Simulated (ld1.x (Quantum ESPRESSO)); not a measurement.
Logarithmic derivatives: Ta, TM semilocal

ld1.x (Quantum ESPRESSO) 7.5 input, shortened:

```
&input
   title='Ta', zed=73., rel=1, dft='PBESOL', iswitch=3,
   config='[Xe] 4f14 5d3.5 6s1.5 6p0'
 /
 &inputp
   pseudotype=1, tm=.true., lloc=3,
   nlcc=.true.
 /
4
6S  1  0   1.50   0.00  2.20  2.20  0.0
6P  2  1   0.00   0.00  3.70  3.70  0.0
5D  3  2   3.50   0.00  1.85  1.85  0.0
4F  4  3  14.00   0.00  0.60  0.60  0.0
 &test
   configts(1)='4f14 5d3.5 6s1.5 6p0'
 /
```

The phase is arctan(r·u′/u) with u = r·R(r), unwrapped; energies in Ry, scanned from -4 to 5 Ry. A pole is an energy at which the radial function vanishes at the test radius. The pseudo phase is shifted by a multiple of π to meet the all-electron one at the reference energy, and phase errors are pseudo minus all-electron; the curves can meet again beyond the range given. Levels narrower than the energy grid can be missing from the lists of poles. n/a: not evaluated, since a narrow level or a reset projector energy made the automatic matching unsafe.

For each channel, where are the poles, and over which energies does the pseudopotential scatter like the atom?

| channel | radius (bohr) | reference energy (Ry) | poles, all-electron | poles, pseudo | unbroken range about the reference energy with phases within 0.05 rad | phase error 1 Ry above the reference energy (rad) |
| --- | --- | --- | --- | --- | --- | --- |
| s | 4.02 | -0.38 | 0.05, 3.41 | 0.05, 2.13, 4.68 | below 0.8 | -0.023 |
| p | 4.02 | -0.09 | 0.80, 4.44 | 0.77, 3.52 | n/a | n/a |
| d | 4.02 | -0.23 | -0.11, 2.23 | -0.11, 2.22 | below 3.7 | -0.005 |
| f | 4.02 | -1.75 | 1.79, 4.60 | 1.79, 4.61 | the whole range | +0.000 |

A Bessel basis up to 400 Ry misses an occupied level by 0.94 Ry, so cutoffs and ghosts were not judged.

Phases in the d channel:

```json
{"E (Ry)": "-4.00", "all-electron": "1.446", "pseudo": "1.446"}
{"E (Ry)": "-3.52", "all-electron": "1.438", "pseudo": "1.438"}
{"E (Ry)": "-3.04", "all-electron": "1.427", "pseudo": "1.427"}
{"E (Ry)": "-2.56", "all-electron": "1.414", "pseudo": "1.414"}
{"E (Ry)": "-2.08", "all-electron": "1.397", "pseudo": "1.397"}
{"E (Ry)": "-1.60", "all-electron": "1.371", "pseudo": "1.371"}
{"E (Ry)": "-1.12", "all-electron": "1.328", "pseudo": "1.328"}
{"E (Ry)": "-0.64", "all-electron": "1.216", "pseudo": "1.216"}
{"E (Ry)": "-0.16", "all-electron": "-1.460", "pseudo": "-1.460"}
{"E (Ry)": "0.32", "all-electron": "-1.916", "pseudo": "-1.917"}
{"E (Ry)": "0.80", "all-electron": "-2.782", "pseudo": "-2.788"}
{"E (Ry)": "1.28", "all-electron": "-4.359", "pseudo": "-4.362"}
{"E (Ry)": "1.76", "all-electron": "-4.614", "pseudo": "-4.616"}
{"E (Ry)": "2.24", "all-electron": "-4.714", "pseudo": "-4.715"}
{"E (Ry)": "2.72", "all-electron": "-4.788", "pseudo": "-4.790"}
{"E (Ry)": "3.20", "all-electron": "-4.882", "pseudo": "-4.888"}
{"E (Ry)": "3.68", "all-electron": "-5.138", "pseudo": "-5.172"}
{"E (Ry)": "4.16", "all-electron": "-6.996", "pseudo": "-7.115"}
{"E (Ry)": "4.64", "all-electron": "-7.631", "pseudo": "-7.648"}
```

Timing: the calculation behind this needed 1.6 s of wall time on one thread (processor not recorded).
